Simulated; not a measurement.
InEt2(NMe2) (C₆H₁₆InN). Total charge 0; singlet. Geometry PBE0-D4/def2-SVP, basis def2-TZVP.

```csv
run,HOMO (eV),LUMO (eV)
A,-4.58,-1.15
B,-5.55,-0.71
C,-4.41,-1.39
D,-5.38,-0.97
```

In the def2 sets In takes a core potential; there is no spin–orbit coupling. B3LYP takes the VWN-RPA correlation.

Question: The runs used B3LYP, PBE, PBE0, r2SCAN. Estimate which is which.

Answer: A r2SCAN (0 % exact exchange); B PBE0 (25 % exact exchange); C PBE (0 % exact exchange); D B3LYP (20 % exact exchange). Exact exchange lowers occupied and raises empty levels; among semilocal functionals meta-GGAs tend to open the gap a little, and such runs are hard to tell apart. The gap grows from 3.02 eV (PBE) to 4.83 eV (PBE0).

Run times: 4 timed runs behind this (inputs of 24 atoms) needed 3.2 to 6.5 s of wall time each, on 4 threads of Intel Xeon 6975P-C. Among them: PBE0-D4/def2-TZVP single point, 6.5 s. The hosts were shared, and the program was a development build.
